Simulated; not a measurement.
C₃H₆B₂, SMILES `CBC1=CB1`. Total charge 0; spin multiplicity 1.

```xyz
11

C     0.819    0.598    1.529
B     0.522    0.738    0.002
C    -0.421   -0.159   -0.734
C    -1.619   -0.545   -1.241
B    -0.538   -1.454   -1.496
H     1.894    0.468    1.696
H     0.281   -0.204    2.035
H     0.568    1.548    2.017
H     1.112    1.558   -0.647
H    -2.617   -0.129   -1.247
H    -0.001   -2.419   -1.914
```

Question: List the harmonic frequencies (cm⁻¹, unscaled) at PBE0-D4/def2-TZVP. (An estimate is asked.)

Answer: the program gave: 71, 121, 168, 199, 480, 663, 687, 760, 797, 868, 909, 929, 980, 1029, 1051, 1180, 1273, 1312, 1448, 1457, 1668, 2588, 2768, 3032, 3091, 3141, 3236.

Question: Is this a minimum?

Answer: Yes, all 27 modes are real.

Question: Give the ideal-gas thermochemistry at 298.15 K and 1 bar (rigid rotor, harmonic oscillator; point group C1, symmetry number 1).

Answer: Zero-point energy 214.8 kJ/mol; H(298) − E = 234.2 kJ/mol; entropy 327.0 J/(mol·K), of which translation 160.7, rotation 105.9, vibration 60.4; G(298) − E = 136.7 kJ/mol. Modes under 100 cm⁻¹ are hindered rotations or soft bends, so the harmonic entropy is rough.

Question: Rotational constants (cm⁻¹)?

Answer: 0.523, 0.09785, 0.09392.

Wall-clock times of runs on this molecule (11 atoms): PBE0-D4/def2-TZVP relaxation, 33 s; PBE0-D4/def2-TZVP vibrational analysis, 2.8 min. They ran on 2 threads of AMD EPYC 7B13. The hosts were shared, so the times are rough. The program was a development build.
